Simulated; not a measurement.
All-electron atom: U13+ in [Xe] 4f14 5d10 6s1 (the NIST ground configuration).

All-electron calculation, scalar-relativistic Kohn-Sham, LB94 model potential, spin-polarised, spherical densities, finite nucleus; open shells are filled with parallel spins first (spin-orbit coupling, left out, can overturn this in heavy ions); Fermi nuclear charge, rms radius 5.8571 fm. Program: a radial shooting solver on a logarithmic mesh with Libxc functionals.

Energy parts (hartree):
kinetic: 32870.4146
electron-nucleus: -70116.4705
Hartree: 9790.9646
(The LB94 potential has no energy functional, so no total or exchange-correlation energy is given.)

Orbitals (lengths in bohr, moments of r in powers of bohr; r(max) is where P^2 peaks; r(90%) holds 90 % of the orbital's charge):
1s up: occ. 1; eigenvalue (hartree) -4281.073; r(max) 0.008123; <r^2> 0.0002612; r(90%) 0.0252
1s down: occ. 1; eigenvalue (hartree) -4281.067; r(max) 0.008123; <r^2> 0.0002612; r(90%) 0.0252
2s up: occ. 1; eigenvalue (hartree) -807.8663; r(max) 0.04827; <r^2> 0.003900; r(90%) 0.0894
2s down: occ. 1; eigenvalue (hartree) -807.8634; r(max) 0.04827; <r^2> 0.003900; r(90%) 0.0894
2p up: occ. 3; eigenvalue (hartree) -673.2242; r(max) 0.04123; <r^2> 0.003484; r(90%) 0.0872
2p down: occ. 3; eigenvalue (hartree) -673.2221; r(max) 0.04123; <r^2> 0.003484; r(90%) 0.0872
3s up: occ. 1; eigenvalue (hartree) -210.2782; r(max) 0.1366; <r^2> 0.02497; r(90%) 0.217
3s down: occ. 1; eigenvalue (hartree) -210.2759; r(max) 0.1366; <r^2> 0.02497; r(90%) 0.217
3p up: occ. 3; eigenvalue (hartree) -172.8864; r(max) 0.1393; <r^2> 0.02674; r(90%) 0.227
3p down: occ. 3; eigenvalue (hartree) -172.8845; r(max) 0.1393; <r^2> 0.02674; r(90%) 0.227
3d up: occ. 5; eigenvalue (hartree) -140.2832; r(max) 0.1139; <r^2> 0.02226; r(90%) 0.213
3d down: occ. 5; eigenvalue (hartree) -140.2813; r(max) 0.1139; <r^2> 0.02226; r(90%) 0.213
4s up: occ. 1; eigenvalue (hartree) -59.52728; r(max) 0.3045; <r^2> 0.1157; r(90%) 0.458
4s down: occ. 1; eigenvalue (hartree) -59.52494; r(max) 0.3045; <r^2> 0.1157; r(90%) 0.458
4p up: occ. 3; eigenvalue (hartree) -47.34247; r(max) 0.3254; <r^2> 0.1348; r(90%) 0.497
4p down: occ. 3; eigenvalue (hartree) -47.34076; r(max) 0.3255; <r^2> 0.1348; r(90%) 0.497
4d up: occ. 5; eigenvalue (hartree) -35.00444; r(max) 0.3286; <r^2> 0.1467; r(90%) 0.528
4d down: occ. 5; eigenvalue (hartree) -35.00281; r(max) 0.3286; <r^2> 0.1467; r(90%) 0.528
4f up: occ. 7; eigenvalue (hartree) -21.92865; r(max) 0.2848; <r^2> 0.1452; r(90%) 0.545
4f down: occ. 7; eigenvalue (hartree) -21.92682; r(max) 0.2848; <r^2> 0.1452; r(90%) 0.545
5s up: occ. 1; eigenvalue (hartree) -19.24753; r(max) 0.6286; <r^2> 0.4865; r(90%) 0.931
5s down: occ. 1; eigenvalue (hartree) -19.24614; r(max) 0.6287; <r^2> 0.4873; r(90%) 0.932
5p up: occ. 3; eigenvalue (hartree) -15.38347; r(max) 0.6981; <r^2> 0.6123; r(90%) 1.05
5p down: occ. 3; eigenvalue (hartree) -15.38857; r(max) 0.6986; <r^2> 0.6140; r(90%) 1.05
5d up: occ. 5; eigenvalue (hartree) -11.28442; r(max) 0.7849; <r^2> 0.8120; r(90%) 1.22
5d down: occ. 5; eigenvalue (hartree) -11.29939; r(max) 0.7862; <r^2> 0.8150; r(90%) 1.22
6s up: occ. 1; eigenvalue (hartree) -8.72170; r(max) 1.250; <r^2> 1.810; r(90%) 1.77
6s down: occ. 0; eigenvalue (hartree) -8.75411; r(max) 1.250; <r^2> 1.807; r(90%) 1.77
6p up: occ. 0; eigenvalue (hartree) -7.41109; r(max) 1.407; <r^2> 2.272; r(90%) 1.99
6p down: occ. 0; eigenvalue (hartree) -7.43836; r(max) 1.407; <r^2> 2.266; r(90%) 1.98
7s up: occ. 0; eigenvalue (hartree) -5.08379; r(max) 2.183; <r^2> 4.985; r(90%) 2.91
7s down: occ. 0; eigenvalue (hartree) -5.10010; r(max) 2.181; <r^2> 4.972; r(90%) 2.90

The highest occupied level is 6s up at -237.33 eV. The configuration is held as typed, so some empty levels lie below it. Summed over all electrons, <r^2> = 19.60 bohr^2, which gives a Langevin (diamagnetic) susceptibility term of -15.5 x 10^-6 cm^3/mol. For comparison, the ionisation energy in NIST's Atomic Spectra Database is 227 eV (theoretical). In exact Kohn-Sham theory the highest level is minus the ionisation energy; the functional's error, spin-orbit coupling or QED terms that a run lacks, the filling of open shells and the uncertainty of a tabulated value can all part the two. The spin density at the nucleus is 2099 e/bohr^3 (1s 9, 2s 2, 3s 1, 4s 2, 5s 10, 6s 2075). The density falls to 0.001 e/bohr^3 at r = 2.26 bohr.

The run behind this needed 0.31 s of wall time on one thread (processor not recorded).
